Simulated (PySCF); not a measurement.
Compound: C₃H₇ClSi₂.
SMILES: `ClC1=CC[SiH2][SiH2]1`

Theory: PBE0-D3(BJ)/def2-SVP geometry optimisation, gas phase in PySCF 2.14.0.

Masses are those of the commonest isotopes; rigid-rotor values at the optimised geometry. 

(1) What are A, B and C (MHz)?

(2) Classify the top.

(3) What does the inertial defect say?

(4) Give the other two planar moments, Paa and Pbb, and the rms extents of the mass along the axes.

(5) Give the coordinates in the principal-axis frame, origin at the centre of mass.

(6) Where do the levels up to J = 5 lie, in K?

(7) Predict some low-J microwave lines.

(8) Estimate the classical rotational partition function at 100 K, 298.15 K and 500 K.

Results:

(1) Ia = 139.73, Ib = 422.78, Ic = 547.52 u·Å²; 505379 MHz·u·Å²/I gives A = 3617, B = 1195, C = 923.0 MHz.

(2) An asymmetric top; Ray's κ = -0.798.

(3) Not planar: Δ = Ic − Ia − Ib = -14.99 u·Å². For a rigid frame Δ = −2 Σ m c², so Σ m c² = 7.50 u·Å² lies off the ab plane, practically all of it from hydrogen. The atom farthest from that plane is 1.23 Å away.

(4) Paa = Σ m a² = (Ib + Ic − Ia)/2 = 415.28 and Pbb = Σ m b² = (Ia + Ic − Ib)/2 = 132.24 u·Å². With the mass M = 133.98 u, the rms extents √(P/M) along a, b and c are 1.76, 0.99, 0.24 Å.

(5) The sense of each axis is arbitrary; atoms in the order of the calculation.
```json
{"atom": "Cl1", "mass (u)": "34.969", "a (Å)": "2.477", "b (Å)": "-0.071", "c (Å)": "-0.003"}
{"atom": "C2", "mass (u)": "12.000", "a (Å)": "0.739", "b (Å)": "-0.189", "c (Å)": "0.002"}
{"atom": "C3", "mass (u)": "12.000", "a (Å)": "0.135", "b (Å)": "-1.392", "c (Å)": "0.001"}
{"atom": "C4", "mass (u)": "12.000", "a (Å)": "-1.357", "b (Å)": "-1.572", "c (Å)": "0.006"}
{"atom": "Si5", "mass (u)": "27.977", "a (Å)": "-2.265", "b (Å)": "0.117", "c (Å)": "-0.005"}
{"atom": "Si6", "mass (u)": "27.977", "a (Å)": "-0.303", "b (Å)": "1.384", "c (Å)": "0.004"}
{"atom": "H7", "mass (u)": "1.008", "a (Å)": "0.757", "b (Å)": "-2.296", "c (Å)": "-0.003"}
{"atom": "H8", "mass (u)": "1.008", "a (Å)": "-1.664", "b (Å)": "-2.177", "c (Å)": "-0.865"}
{"atom": "H9", "mass (u)": "1.008", "a (Å)": "-1.660", "b (Å)": "-2.161", "c (Å)": "0.889"}
{"atom": "H10", "mass (u)": "1.008", "a (Å)": "-3.114", "b (Å)": "0.274", "c (Å)": "-1.225"}
{"atom": "H11", "mass (u)": "1.008", "a (Å)": "-3.129", "b (Å)": "0.283", "c (Å)": "1.203"}
{"atom": "H12", "mass (u)": "1.008", "a (Å)": "-0.041", "b (Å)": "2.206", "c (Å)": "1.223"}
{"atom": "H13", "mass (u)": "1.008", "a (Å)": "-0.027", "b (Å)": "2.216", "c (Å)": "-1.205"}
```

(6) Above 0(0,0), as E/k:
J = 1: 1(0,1) 0.102, 1(1,1) 0.218, 1(1,0) 0.231
J = 2: 2(0,2) 0.304, 2(1,2) 0.408, 2(1,1) 0.447, 2(2,1) 0.796, 2(2,0) 0.797
J = 3: 3(0,3) 0.605, 3(1,3) 0.693, 3(1,2) 0.771, 3(2,2) 1.101, 3(2,1) 1.106, 3(3,1) 1.715, 3(3,0) 1.715
J = 4: 4(0,4) 1.001, 4(1,4) 1.072, 4(1,3) 1.202, 4(2,3) 1.507, 4(2,2) 1.522, 4(3,2) 2.124, 4(3,1) 2.124, 4(4,1) 2.981, 4(4,0) 2.981
J = 5: 5(0,5) 1.491, 5(1,5) 1.543, 5(1,4) 1.738, 5(2,4) 2.013, 5(2,3) 2.047, 5(3,3) 2.635, 5(3,2) 2.637, 5(4,2) 3.492, 5(4,1) 3.492, 5(5,1) 4.595, 5(5,0) 4.595

(7) The dipole components are |μa| = 1.63 D, |μb| = 0.94 D, |μc| = 0.00 D; the mirror of this Cs structure is the ab plane, so μc vanishes by symmetry and there are no c-type lines. The squared components, which scale the intensities, stand as 1.00 : 0.34 (a : b). Some of the stronger lines:

```
type  branch         J(Ka,Kc)    MHz  lower level (cm⁻¹)
   a       Q  3(1,2) ← 3(1,3)   1633               0.482
   b       R  2(0,2) ← 1(1,1)   1794               0.151
   a       R  1(0,1) ← 0(0,0)   2118               0.000
   b       Q  1(1,0) ← 1(0,1)   2694               0.071
   b       Q  3(1,2) ← 3(0,3)   3468               0.420
   a       R  2(1,2) ← 1(1,1)   3964               0.151
   a       R  2(0,2) ← 1(0,1)   4215               0.071
   a       R  2(1,1) ← 1(1,0)   4509               0.161
   b       R  1(1,1) ← 0(0,0)   4540               0.000
   a       R  3(1,3) ← 2(1,2)   5934               0.284
   a       R  3(0,3) ← 2(0,2)   6269               0.211
   a       R  3(2,2) ← 2(2,1)   6355               0.553
   b       R  2(1,2) ← 1(0,1)   6386               0.071
   a       R  3(1,2) ← 2(1,1)   6750               0.311
   b       Q  2(2,0) ← 2(1,1)   7286               0.311
   b       R  3(1,3) ← 2(0,2)   8104               0.211
   b       Q  3(2,2) ← 3(1,3)   8503               0.482
   b       R  2(2,1) ← 1(1,0)  11773               0.161
   b       R  2(2,0) ← 1(1,1)  12067               0.151
   b       Q  3(3,0) ← 3(2,1)  12694               0.769
   b       Q  3(3,1) ← 3(2,2)  12801               0.765
   b       R  3(2,2) ← 2(1,1)  13619               0.311
   b       R  3(2,1) ← 2(1,2)  14544               0.284
   b       R  3(3,1) ← 2(2,0)  19134               0.554
   b       R  3(3,0) ← 2(2,1)  19157               0.553
```

(8) Point group Cs, symmetry number σ = 1; q = (√π/σ)·√((kT/h)³/(ABC)), k/h = 20836.6 MHz/K: 84400 at 100 K, 434000 at 298.15 K, 944000 at 500 K.

PBE0-D3(BJ)/def2-SVP frequencies: not computed here. No vibrational averaging or centrifugal distortion is included, and the geometry carries the error of its method. Quadrupole hyperfine structure (35Cl) is left out.

On Intel Xeon 6975P-C, one thread, shared host with 192 logical CPUs at a one-minute load of 39, this took 24 s of wall time and 0.52 GiB of memory at its peak. That covers the optimisation of the geometry.
